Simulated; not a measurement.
Reactions of dichlorosilane (DCS).

Computed with an electronic-structure code on PBE0-D4/def2-TZVP structures; ΔE is electronic, products minus reactants. CCSD(T)/CBS is the MP2 limit (def2-TZVPP, def2-QZVPP) plus CCSD(T) − MP2 in def2-TZVPP, frozen cores. This one scheme is used for every species. DFT in def2-TZVPP. Elements past krypton have def2 core potentials. For Ge, I outer-core shells are correlated without core-valence functions, which leaves a few kJ/mol of doubt a bond. Scalar relativity is left out up to krypton. One conformer a species, not always the lowest.

```json
{"reaction": "`Cl[SiH2]Cl` + `CCO` → `CCO[SiH2]Cl` + HCl", "CCSD(T)/CBS(def2) (kJ/mol)": "-12"}
{"reaction": "`Cl[SiH2]Cl` + `CO[SiH](O)F` → `CO[SiH](F)O[SiH2]Cl` + HCl", "CCSD(T)/CBS(def2) (kJ/mol)": "-22"}
{"reaction": "`Cl[SiH2]Cl` + `B[CH2][GeH3]` → `BC[SiH2]Cl` + `[Cl][GeH3]`", "CCSD(T)/CBS(def2) (kJ/mol)": "17"}
{"reaction": "`Cl[SiH2]Cl` + `[CH3][Al]([I])[I]` → `Cl[SiH2]I` + `[CH3][Al]([Cl])[I]`", "CCSD(T)/CBS(def2) (kJ/mol)": "6"}
{"reaction": "`Cl[SiH2]Cl` + `C=C[SiH](O)O` → `O[SiH](O)/C=C\\[SiH2]Cl` + HCl", "CCSD(T)/CBS(def2) (kJ/mol)": "?"}
```

Problem. Fill in the missing values. (Estimate.)

Solution. The program gave: `Cl[SiH2]Cl` + `C=C[SiH](O)O` → `O[SiH](O)/C=C\[SiH2]Cl` + HCl: +93.5 kJ/mol.

Largest T1 diagnostic: 0.012, for `C=C[SiH](O)O`.

Wall-clock times of runs on species here (2 to 12 atoms): CCSD(T)/def2-QZVPP single point, 0.95 s on 2 threads; PBE0-D4/def2-TZVP vibrational analysis (12 runs), 1.5 s to 5.1 min each on 2 to 4 threads. They ran on various Arm Neoverse processors (where recorded). Some hosts were shared with other jobs. The program was a development build.
